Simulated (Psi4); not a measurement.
calcium atom (Ca), singlet.

The Psi4 input:
```
memory 2 GB

molecule {
0 1
Ca    0.00000000    0.00000000    0.00000000
}

set {
  basis def2-tzvp
}

energy('b3lyp')
print_variables()
```

Question: What is the computed number of basis functions (Psi4 with B3LYP/def2-TZVP)?

Answer: 36

Question: Give the total energy at the level B3LYP/def2-TZVP.

Answer: -677.5762 Eh
